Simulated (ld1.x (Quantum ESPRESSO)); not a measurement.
**Transferability test, ultrasoft potential for C**

| Property | Result |
| --- | --- |
| Element | carbon |
| Generator | ld1.x (Quantum ESPRESSO) 7.5 |
| Type | ultrasoft |
| Functional | PBE |
| Relativity | non-relativistic |
| Frozen core | [He] |
| Valence charge | 4 |
| Reference configuration | 2s1.5 2p2.5 |
| Partial waves | 2s (bound): rcut 0.95, rcutus 1.20 bohr; 2s channel at -0.2 Ry: rcut 0.95, rcutus 1.20 bohr; 2p (bound): rcut 2.30, rcutus 3.05 bohr; 2p channel at 0.2 Ry: rcut 2.30, rcutus 3.05 bohr |
| Local potential | all-electron potential smoothed inside 1.40 bohr (lloc = -1) |
| Core correction | none |
| Augmentation charge | PSQ, inside the norm-conserving radii |

Energies are relative to the spin-unpolarised reference configuration 2s1.5 2p2.5; without spin polarisation the order of configurations can differ from experiment.

Its overlap operator is not positive definite in a basis up to 400 Ry (lowest eigenvalue p -0.65), so the file is unfit for use: the generalised eigenproblem breaks down once the basis is large enough, and its test numbers describe a broken file.

| valence configuration | charge | ΔE all-electron (eV) | error AE − PS (meV) |
| --- | --- | --- | --- |
| 2s2 2p2 | 0 | -4.229 | +0.1 |
| 2s2 2p1 | +1 | 6.637 | +89 |
| 2s2 2p0 | +2 | 30.796 | +292 |
| 2s1 2p2 | +1 | 15.373 | +84 |
| 2s1 2p0 | +3 | 78.969 | +584 |
| 2s0 2p4 | 0 | 12.716 | +3.7 |
| 2s1 2p3 | 0 | 4.234 | +0.2 |

Levels in the configuration 2s1 2p0:

```tsv
level	all-electron (eV)	pseudo (eV)
2s	-56.080	-55.681
```

The ghost test of this file was not conclusive.

Timing: the calculation behind this needed 0.68 s (wall time) on one thread (processor not recorded).
